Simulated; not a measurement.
Reactions of C2H7ClGe, SMILES `ClC[CH2][GeH3]`.

Computed with an electronic-structure code on PBE0-D4/def2-TZVP structures; ΔE is electronic, products minus reactants. CCSD(T)/CBS is the MP2 limit (def2-TZVPP, def2-QZVPP) plus CCSD(T) − MP2 in def2-TZVPP, frozen cores. This one scheme is used for every species, atoms too. For atomizations the MP2-based limit and the directly extrapolated one differ by several kJ/mol either way, and by 10 to 25 for some Ge, Se and Sn compounds, so smaller differences from it don't rank the levels. DFT in def2-TZVPP. No spin–orbit coupling; open shells (•) take unrestricted orbitals. Spin–orbit coupling would lower the free atoms: a little for C, Cl; clearly for Ge. def2 core potentials past Kr. For Ge, I, Sn outer-core shells are correlated without core-valence functions, so the limit isn't a true one: a few kJ/mol of doubt a bond, and 10 to 20 or more in all where bonds break to atoms. Scalar relativity is left out up to krypton. Each species was taken in one conformer, which may not be the lowest.

| reaction | B2PLYP (kJ/mol) | CCSD/CBS(def2) (kJ/mol) | ωB97M-V (kJ/mol) | CCSD(T)/CBS(def2) (kJ/mol) |
| --- | --- | --- | --- | --- |
| `ClC[CH2][GeH3]` + `[Cl][SnH3]` → `[Cl][SnH2][GeH3]` + `CCCl` | -74 | -73 | -69 | -72 |
| `ClC[CH2][GeH3]` + H₂O → `OC[CH2][GeH3]` + HCl | 22 | 27 | 24 | 29 |
| `ClC[CH2][GeH3]` + `CN[SiH3]` → `C[N]([SiH3])[GeH3]` + `CCCl` | -30 | -28 | -27 | -29 |
| `ClC[CH2][GeH3]` + HI → `ClCCI` + GeH₄ | 18 | 21 | 24 | 19 |
| `ClC[CH2][GeH3]` → 2 C• + Cl• + Ge• + 7 H• | 3590 | 3603 | 3638 | 3649 |
| `ClC[CH2][GeH3]` + `NCS` → `SC[NH][GeH3]` + `CCCl` | -36 | -30 | -30 | -30 |
| `ClC[CH2][GeH3]` + H–F → `F[CH2][GeH3]` + `CCl` | 61 | 76 | 65 | 79 |
| `ClC[CH2][GeH3]` + `C=C[SiH2]S` → `C=C[SiH2][S][GeH3]` + `CCCl` | -71 | -70 | -73 | -71 |
| `ClC[CH2][GeH3]` + HCl → `ClCCl` + `[CH3][GeH3]` | 26 | 35 | 30 | 34 |
| `ClC[CH2][GeH3]` + `OCF` → `FCOCCCl` + GeH₄ | 51 | 58 | 51 | 59 |

Largest T1 diagnostic: 0.012, for `[Cl][SnH2][GeH3]`.

Wall times of runs on species here (2 to 13 atoms): PBE0-D4/def2-TZVPP single point (23 runs), 0.15 to 20 s each on 2 to 4 threads, plus one NVIDIA H100 GPU for one of the runs; PBE0-D4/def2-TZVP vibrational analysis (20 runs), 0.8 s to 9.5 min each on 2 to 4 threads, plus one NVIDIA H100 GPU for one of the runs. They ran on various AMD EPYC and Arm Neoverse processors (where recorded). Some hosts and some GPUs were shared, and the program was a development build.
